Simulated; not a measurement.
Values are calculated unless marked as measured or tabulated.
Ru38+, 6 electrons, occupied as 1s1.5 2s2 2p2 3s0.5 (fractional occupations, a model configuration).

Level of theory: scalar-relativistic Kohn-Sham, LDA (Slater exchange, Perdew-Wang correlation), spin-polarised, spherical densities, point nucleus; open shells are filled with parallel spins first (spin-orbit coupling, left out, can overturn this in heavy ions) (a radial shooting solver on a logarithmic mesh with Libxc functionals).

Energy parts (hartree):
part                       energy
total                 -2415.53776
kinetic                2525.34655
electron-nucleus      -5060.81162
Hartree                 158.21066
exchange-correlation    -38.28335

Orbitals (lengths in bohr, moments of r in powers of bohr; <r^-3> diverges for s and p1/2):
\begin{tabular}{lrrrr}
orbital & occ. & eigenvalue (hartree) & <r^-3> & <1/r> \\ \hline
1s up & 1 & -928.1967 & - & 46.09 \\
1s down & 0.5 & -924.1717 & - & 46.07 \\
2s up & 1 & -213.2462 & - & 11.07 \\
2s down & 1 & -211.5065 & - & 11.02 \\
2p up & 2 & -204.9409 & 3516 & 10.73 \\
2p down & 0 & -202.8460 & 3472 & 10.68 \\
3s up & 0.5 & -90.00688 & - & 4.695 \\
3s down & 0 & -89.13252 & - & 4.680 \\
\end{tabular}

The highest occupied level is 3s up at -2449.2 eV. The configuration is held as typed, so some empty levels lie below it. Spin moment in Bohr magnetons: 3. Summed over all electrons, <r^2> = 0.1385 bohr^2, which gives a Langevin (diamagnetic) susceptibility term of -0.11 x 10^-6 cm^3/mol. The density falls to 0.001 e/bohr^3 at r = 0.75 bohr.

Time and hardware: the calculation behind this needed 0.08 s of wall time on one thread of Arm Neoverse V2. The host was shared with other jobs, which can slow a run.
